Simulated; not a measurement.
A set of 12 reactions (group exchange), with CCSD(T)/CBS values in kJ/mol:

| reaction | ΔE |
| --- | --- |
| `[OH][SnH]([F])[CH2]Cl` + `CBC` → `CB(C)CCl` + `[OH][SnH2][F]` | -25.3 |
| `C[CH](C)[AlH][NH2]` + SiH₄ → `C[CH]([SiH3])[AlH][NH2]` + CH₄ | -63.4 |
| `[OH][SnH]([F])[CH2]Cl` + CH₄ → `[CH3][SnH]([OH])[F]` + `CCl` | -10.6 |
| `CC1OB1O` + CH₄ → `CB1OC1C` + H₂O | 99.6 |
| `[CH3][Ge]([CH3])([F])[F]` + `CC(O)O` → `CCC(O)O` + `[CH3][GeH]([F])[F]` | 50.3 |
| `[CH3][AlH][I]` + `O=C=C(O)Cl` → `[CH3][Al]([Cl])[I]` + `O=C=CO` | -244.6 |
| `[CH3][Al]([SiH3])[Br]` + `CC1(F)C=C1` → `[CH3][AlH][Br]` + `CC1(F)C=C1[SiH3]` | -14.0 |
| `CC(=N)BO` + `B/C=N/C` → `B/C=N\BO` + `CC(C)=N` | -99.4 |
| `BB(O)S` + `CC(N)F` → `BB(N)O` + `CC(F)S` | -18.7 |
| `F[SiH2][SbH2]` + `C[SiH3]` → `[SiH3][CH2][SbH2]` + `F[SiH3]` | 43.9 |
| `C=CS[SiH3]` + `C[NH][SnH2][CH]=O` → `C[NH][SnH2][SiH3]` + `C=CSC=O` | -16.0 |
| `BB(C)F` + `BCO` → `BCB(B)F` + CH₃OH | -14.0 |

Computed with an electronic-structure code on PBE0-D4/def2-TZVP structures; ΔE is electronic, products minus reactants. CBS: MP2 limit from def2 TZ/QZ plus the TZ coupled-cluster correction, frozen cores. This one scheme is used for every species. Double bonds are as drawn, so ΔE can hold a change between cis and trans. DFT in def2-TZVPP. B3LYP here is the variant with VWN-RPA as its local correlation; programs differ in this. def2 core potentials past Kr. For Br, Ge, I, Sb, Sn outer-core shells are correlated without core-valence functions, which leaves a few kJ/mol of doubt a bond. Scalar relativity is left out up to krypton. Each species was taken in one conformer, which may not be the lowest. Close contacts that the SMILES don't draw, and that count in the energies: N···B 1.92 Å in `B/C=N\BO`; O···B 1.68 Å in `BCO`.

Problem. Give the mean, mean absolute and largest difference (level minus CCSD(T)/CBS, kJ/mol) for: r2SCAN-D4, B3LYP-D4, ωB97X-V, B2PLYP, r2SCAN, B3LYP, HF/def2-TZVPP, SCS-MP2/def2-TZVPP, CCSD/def2-TZVPP, HF/def2-QZVPP, MP2/def2-QZVPP, SCS-MP2/def2-QZVPP, HF/CBS(def2), CCSD/CBS(def2). (An estimate is asked.)

Solution. Computed: 
```json
{"level": "r2SCAN-D4", "mean": "-0.1", "mean absolute": "7.7", "largest": "-18.2"}
{"level": "B3LYP-D4", "mean": "1.0", "mean absolute": "4.0", "largest": "9.1"}
{"level": "ωB97X-V", "mean": "1.4", "mean absolute": "3.4", "largest": "7.8"}
{"level": "B2PLYP", "mean": "0.9", "mean absolute": "3.3", "largest": "9.7"}
{"level": "r2SCAN", "mean": "0.2", "mean absolute": "7.7", "largest": "-18.2"}
{"level": "B3LYP", "mean": "2.2", "mean absolute": "5.0", "largest": "11.9"}
{"level": "HF/def2-TZVPP", "mean": "0.4", "mean absolute": "12.3", "largest": "31.8"}
{"level": "SCS-MP2/def2-TZVPP", "mean": "-0.3", "mean absolute": "3.5", "largest": "-9.6"}
{"level": "CCSD/def2-TZVPP", "mean": "0.7", "mean absolute": "2.9", "largest": "6.4"}
{"level": "HF/def2-QZVPP", "mean": "0.0", "mean absolute": "12.3", "largest": "31.2"}
{"level": "MP2/def2-QZVPP", "mean": "-2.2", "mean absolute": "3.2", "largest": "-12.5"}
{"level": "SCS-MP2/def2-QZVPP", "mean": "-0.9", "mean absolute": "2.8", "largest": "-9.8"}
{"level": "HF/CBS(def2)", "mean": "-0.1", "mean absolute": "12.3", "largest": "31.1"}
{"level": "CCSD/CBS(def2)", "mean": "0.0", "mean absolute": "2.0", "largest": "4.9"}
```

The largest T1 diagnostic in the set is 0.016, for `C=CSC=O` (customary mark 0.02).

CCSD(T)/CBS is a level of theory with its own doubt, and the functionals carry their triple-zeta basis error, so these figures describe this set and don't rank the functionals.

Wall times of runs on species here (3 to 15 atoms): PBE0-D4/def2-TZVPP single point (45 runs), 0.2 to 7 s each on 2 to 4 threads, plus one NVIDIA H100 GPU for one of the runs; r2SCAN-D4/def2-TZVPP single point (45 runs), 0.45 to 10 s each on 2 to 4 threads, plus one NVIDIA H100 GPU for one of the runs; wB97X-V/def2-TZVPP single point (45 runs), 0.5 to 17 s each on 2 to 4 threads, plus one NVIDIA H100 GPU for one of the runs; MP2/def2-QZVPP single point (37 runs), 8 to 62 s each on 2 to 4 threads, plus one NVIDIA H100 GPU for one of the runs; PBE0-D4/def2-TZVP relaxation (45 runs), 0.8 s to 4.6 min each on 2 to 4 threads, plus one NVIDIA H100 GPU for one of the runs; CCSD(T)/def2-TZVPP single point (45 runs), 0.3 s to 15 min each on 2 to 4 threads, plus one NVIDIA H100 GPU for 3 of the runs. They ran on various AMD EPYC, Arm Neoverse and Intel Xeon processors (where recorded). Some hosts and some GPUs were shared, so the times are rough. The program was a development build.
